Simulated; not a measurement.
Values are calculated unless marked as measured or tabulated.
Species: Ba42+. Configuration: [Ne] 3s2 3p1 4p1 (not the ground configuration). Code: a radial shooting solver on a logarithmic mesh with Libxc functionals. Model: scalar-relativistic Kohn-Sham, r2SCAN, spin-unpolarised, spherical densities, finite nucleus; meta-GGA in the generalised Kohn-Sham scheme; Fermi nuclear charge, rms radius 4.8378 fm.

Local quantities along the radius. ELF = 1/(1 + alpha^2) is the electron localisation function; alpha = (tau - tau_W)/tau_unif compares the Pauli kinetic energy density with that of the uniform gas; s = |grad rho|/(2 (3 pi^2)^(1/3) rho^(4/3)) is the reduced gradient. tau is taken from the large components.

r (bohr)    ELF    alpha       s
0.002048  1.000  0.02213  0.5997
0.002603  0.999  0.02380  0.5640
0.003283  0.999  0.02629  0.5412
0.004173  0.999  0.03023  0.5285
0.005263  0.999  0.03609  0.5263
0.00669   0.998  0.04571  0.5347
0.008437  0.996  0.06115  0.5540
0.01073   0.992  0.08936  0.5869
0.01363   0.980   0.1435  0.6341
0.0172    0.941   0.2502  0.6912
0.02186   0.810   0.4851  0.7465
0.02757   0.539   0.9245  0.7477
0.03505   0.320    1.457  0.6131
0.0442    0.333    1.414  0.3955
0.05618   0.563   0.8815  0.2940
0.07085   0.779   0.5325  0.3591
0.09007   0.850   0.4203  0.5296
0.1136    0.760   0.5626  0.7767
0.1444    0.317    1.469   1.004
0.1821    0.140    2.479  0.7552
0.2315    0.435    1.140  0.6328
0.292     0.477    1.048   1.041
0.3712    0.070    3.636   1.335
0.4681    0.068    3.712   1.100
0.595     0.180    2.136   1.984
0.7504    0.080    3.385   4.790
0.954     0.005    14.04   15.12
1.203     0.000    133.8   65.40

On this mesh the ELF has minima near r = 0.039, 0.18, 0.42 bohr, which separate the shells, and maxima near 0.090 (0.85), 0.26 (0.57), 0.60 (0.18).

The run behind this took 0.08 s (wall time) on one thread (processor not recorded).
